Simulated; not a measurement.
Consider the formal exchange of groups at the Se–Si bond: `[SiH3][SeH]` + `C=CC=[Se]` → `C=CC(=[Se])[SeH]` + SiH₄.

Calculated with an electronic-structure code (gas phase, PBE0-D4/def2-TZVP geometries, no zero-point term in ΔE). CCSD(T)/CBS is the MP2 limit (def2-TZVPP, def2-QZVPP) plus CCSD(T) − MP2 in def2-TZVPP, frozen cores. This one scheme is used for every species. Functionals use def2-TZVPP. HSE06 is defined as in plane-wave codes. For Se outer-core shells are correlated without core-valence functions, which leaves a few kJ/mol of doubt a bond. Scalar relativity is left out up to krypton. One conformer a species, not always the lowest.

`[SiH3][SeH]`:

Cartesian coordinates in Å:
```
Si 0.019 0.132 -0.560
Se -0.273 0.508 1.669
H 1.406 -0.303 -0.861
H -0.253 1.439 -1.206
H -0.929 -0.891 -1.066
H 0.030 -0.885 2.023
```

`C=CC=[Se]`:

Cartesian coordinates in Å:
```
C 0.243 -0.302 1.192
C -0.511 0.103 0.166
C -0.051 0.252 -1.197
Se 1.564 -0.051 -1.840
H 1.289 -0.552 1.045
H -0.169 -0.390 2.190
H -1.555 0.347 0.341
H -0.810 0.594 -1.899
```

`C=CC(=[Se])[SeH]`:

Cartesian coordinates in Å:
```
C 1.223 0.759 0.663
C 0.030 0.238 0.382
C -0.250 -0.558 -0.807
Se 0.917 -0.978 -2.085
Se -2.002 -1.196 -1.007
H 2.063 0.606 -0.006
H 1.375 1.344 1.562
H -0.797 0.404 1.067
H -2.560 -0.619 0.232
```

SiH₄:

Cartesian coordinates in Å:
```
Si 0.000 0.000 0.000
H 0.389 1.355 -0.466
H -0.075 -0.011 1.483
H 1.012 -0.988 -0.452
H -1.326 -0.356 -0.565
```

| level | ΔE (kJ/mol) | difference from CCSD(T)/CBS |
| --- | --- | --- |
| LDA (SPW92) | 56.6 | -19.9 |
| revPBE-D4 | 57.9 | -18.6 |
| r2SCAN-D4 | 66.9 | -9.6 |
| B97M-V | 67.3 | -9.2 |
| r2SCANh-D4 | 70.3 | -6.2 |
| r2SCAN0-D4 | 75.1 | -1.4 |
| HSE06-D4 | 71.4 | -5.1 |
| CAM-B3LYP-D4 | 73.4 | -3.1 |
| revPBE | 69.7 | -6.8 |
| BLYP | 67.5 | -9.0 |
| BHLYP | 83.8 | 7.3 |
| RPA@PBE/def2-TZVPP | 65.4 | -11.1 |
| HF/def2-SVP | 95.8 | 19.3 |
| CCSD(T)/def2-SVP | 73.2 | -3.3 |
| MP2/def2-TZVPP | 63.2 | -13.3 |
| HF/CBS(def2) | 96.7 | 20.2 |
| CCSD(T)/CBS | 76.5 | 0 |

Largest T1 diagnostic among the species: 0.018.

Leaving LDA and LC-ωPBE aside and taking each functional with its dispersion term where it has one, the values, not all of them listed here, spread over 19.6 kJ/mol, from BLYP-D4 to BHLYP-D4. LDA lies −9.6 kJ/mol from PBE without D4. From PBE to PBE0 (25 % exact exchange), in def2-TZVPP and without D4, ΔE moves by +9.7 kJ/mol. In def2-TZVPP, CCSD(T) changes the Hartree–Fock value by −24.9 kJ/mol (the triples alone add −5.9 kJ/mol) and MP2 changes it by −33.4 kJ/mol.

CCSD(T)/CBS has its own doubt, a few kJ/mol and more with outer-core shells, so smaller differences from it don't rank the levels.

Wall times of runs on species here (5 to 9 atoms): BLYP-D4/def2-TZVPP single point (4 runs), 0.5 to 2.7 s each on 2 to 4 threads; PBE0-D4/def2-TZVPP single point (4 runs), 0.45 to 4.6 s each on 2 to 4 threads; r2SCAN-D4/def2-TZVPP single point (4 runs), 1.2 to 6 s each on 2 to 4 threads; r2SCAN0-D4/def2-TZVPP single point (4 runs), 1.1 to 7 s each on 2 to 4 threads; CCSD(T)/def2-QZVPP single point, 12 s on 2 threads; PBE0-D4/def2-TZVP vibrational analysis (4 runs), 9 s to 3.8 min each on 2 to 4 threads. They ran on Intel Xeon 6975P-C or Intel Xeon Platinum 8259CL (where recorded). Some hosts were shared, so the times are rough. The program was a development build.
